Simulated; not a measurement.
Dispersion coefficients C6 (hartree bohr^6) between ground-configuration atoms and ions, from the Casimir-Polder integral (3/pi) of alpha_A(iw) alpha_B(iw). Calculated with a radial shooting solver on a logarithmic mesh with Libxc functionals: scalar-relativistic Kohn-Sham, LB94 model potential, spin-polarised, spherical densities, finite nucleus; open shells are filled with parallel spins first (spin-orbit coupling, left out, can overturn this in heavy ions); Fermi nuclear charge, rms radius of each element as measured or else 0.836 A^(1/3) + 0.57 fm. Response by self-consistent Sternheimer equations with the Hartree and adiabatic LDA kernel, the relativistic mass of each level held fixed and spin-orbit coupling left out. For heavy and open-shell atoms this level of theory can miss by tens of per cent.

\begin{tabular}{lrrrrrrrrr}
C6 & Nb+ & Tl2+ & Gd+ & Bh & Se+ & Pb & Ga & Al & Nb \\ \hline
Nb+ & 148.1 &  &  &  &  &  &  &  &  \\
Tl2+ & 97.50 & 69.61 &  &  &  &  &  &  &  \\
Gd+ & 251.8 & 155.8 & 452.5 &  &  &  &  &  &  \\
Bh & 282.5 & 183.9 & 483.2 & 540.3 &  &  &  &  &  \\
Se+ & 111.4 & 75.21 & 183.6 & 212.2 & 85.46 &  &  &  &  \\
Pb & 287.8 & 181.4 & 506.8 & 552.1 & 212.7 & 572.8 &  &  &  \\
Ga & 209.2 & 128.3 & 375.7 & 402.8 & 153.2 & 422.1 & 313.6 &  &  \\
Al & 249.1 & 146.6 & 460.8 & 481.7 & 179.5 & 512.7 & 385.0 & 480.0 &  \\
Nb & 315.2 & 190.8 & 574.3 & 606.2 & 228.4 & 640.5 & 477.5 & 590.2 & 732.1 \\
\end{tabular}

Static polarisabilities (bohr^3): Nb+ ([Kr] 4d4) 23.16, Tl2+ ([Xe] 4f14 5d10 6s1) 10.82, Gd+ ([Xe] 4f7 5d1 6s1) 53.01, Bh ([Rn] 5f14 6d5 7s2) 44.03, Se+ ([Ar] 3d10 4s2 4p3) 14.01, Pb ([Hg] 6p2) 52.90, Ga ([Ar] 3d10 4s2 4p1) 42.20, Al ([Ne] 3s2 3p1) 57.23, Nb ([Kr] 4d4 5s1) 71.11. The combination rule 2 Ca Cb / ((alpha_b/alpha_a) Ca + (alpha_a/alpha_b) Cb) gives 206.4 for Pb-Se+, against 212.7 from the integral.

Timing: 9 timed runs behind this took 0.38 to 2 s of wall time each (median 0.98 s), on one thread (processor not recorded).
